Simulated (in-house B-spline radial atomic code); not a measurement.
# Ionising Pa⁷³⁺ with different functionals

Computed with an all-electron radial atomic-structure program (B-spline basis): scalar-relativistic (spin-free X2C) Hamiltonian, Fermi nucleus of rms radius 5.69952 fm, spin-polarised at highest spin, spherical fractional occupations for the functionals. The ionisation energy is the difference of two self-consistent energies, [Ne] 3s2 3p6 → [Ne] 3s2 3p5, without Breit or QED terms; ε is the level of the shell that loses the electron (its least bound occupied spin orbital). There is no spin-orbit coupling in this Hamiltonian.

Hybrids are left out here: with spherical fractional occupations of an open shell their exact exchange keeps a self-interaction that integer-occupation calculations don't have.

```csv
method,rung,ΔSCF (eV),-ε(3p) (eV)
LDA PW92,LDA,9755.6,9676.4
PW91,GGA,9759.4,9680.5
SCAN,meta-GGA,9764.7,9687.8
r2SCAN,meta-GGA,9764.1,9687.4
```

Question: How do they compare with the NIST value?

Answer: NIST lists 9460 eV ± 90 (tabulated theory, ground level to ground level). Errors run from +295.6 to +304.7 eV. The correlated functionals all miss on the same side by more than they spread, so the cause is common to them (spin-orbit coupling, Breit-QED terms, multiplet and fine-structure energies, or a listed next ion that isn't the cheapest removal here) and closeness doesn't rank the functionals.

Time and hardware: 4 timed runs behind this needed 0.1 to 0.18 s of wall time each, on one thread (processor not recorded).
